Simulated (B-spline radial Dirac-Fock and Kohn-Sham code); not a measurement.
**Compton profile of Rn⁷⁴⁺**

System: radon as Rn⁷⁴⁺, configuration [Ne] 3s2.

Method: the impulse approximation on Dirac-Fock densities. Computed with an atomic code on a B-spline grid. pz is in atomic units of momentum; subshell profiles are per electron, for a selection of subshells; open shells are spread over both j values by their weights.

```csv
pz,J total,J 1s1/2,J 2s1/2,J 3s1/2
4,0.2507,0.00818,0.0272,0.0438
5,0.2371,0.00816,0.0264,0.0379
7,0.2085,0.00810,0.0243,0.0259
10,0.1722,0.00796,0.0205,0.0126
15,0.1371,0.00765,0.0136,0.00552
20,0.1128,0.00725,0.00790,0.00523
30,0.06549,0.00625,0.00209,0.00225
40,0.03616,0.00516,0.000821,0.000480
60,0.01394,0.00323,0.000699,0.000183
100,0.003548,0.00114,0.000290,8.58e-05
```

Question: What is the peak value J(0), and which subshell contributes most to it?

Answer: J(0) = 0.2801. The 3s1/2 subshell gives the largest part, 41 %.

Mean momentum ⟨p⟩ by subshell (a.u.): 1s1/2 98.4, 2s1/2 35.7, 2p1/2 46.3, 2p3/2 38.8, 3s1/2 19.8.
